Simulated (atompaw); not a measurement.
Building the PAW (atompaw) potential for Co (Z = 27) (PBEsol, scalar-relativistic).

* Element: cobalt
* Generator: atompaw 4.2.0.5
* Type: PAW
* Functional: PBEsol
* Relativity: scalar-relativistic
* Frozen core: [Ne]
* Valence charge: 17
* Reference configuration: 3s2 3p6 3d7 4s0 4p0 (charge +2)
* Partial waves: 3s (bound): rc 0.95 bohr; 4s (bound, empty): rc 1.35 bohr; 3p (bound): rc 1.00 bohr; 4p (bound, empty): rc 1.75 bohr; 3d (bound): rc 1.75 bohr; 3d channel at -1.68 Ry: rc 1.75 bohr
* Local potential: ultrasoft scheme with l = 3 at 0 Ry, radius 1.25 bohr
* Core correction: smooth core density matched at 1.35 bohr
* Augmentation charge: sinc compensation charge, radius 1.70 bohr; PAW radius 1.75 bohr; waves and projectors: custom polynom vanderbiltortho

All-electron outer shells of the reference configuration (PBEsol, scalar-relativistic, ld1.x):

```
shell  level (eV)  outermost node (bohr)  outermost maximum (bohr)
   2p     -788.20                      –                      0.17
   3s     -121.17                   0.31                      0.67
   3p      -84.56                   0.28                      0.68
   3d      -27.03                      –                      0.66
   4s      -20.73                   0.95                      2.10
   4p      -14.45                   1.03                      2.50
```

Estimate the cutoffs (Ry, on a coarse ladder) from which the occupation-weighted sum of valence levels, in a spherical-Bessel basis at the reference potential, stays within 10 and 1 mRy of its value at 400 Ry.

80 Ry and 140 Ry.

What does a ghost test show?

No extra level below or beside the all-electron valence levels (s, p, d, f tested).

Is the overlap operator S = 1 + Σ q|β⟩⟨β| positive definite (Bessel basis up to 400 Ry)?

Yes: its lowest eigenvalue is 0.51 (p channel).

Which valence shell sets the plane-wave cutoff?

3p: its level needs 100 Ry to come within 1 mRy, against 70 Ry for 3s.

Timing: the atompaw run behind this took 2.2 s of wall time on one thread (processor not recorded).
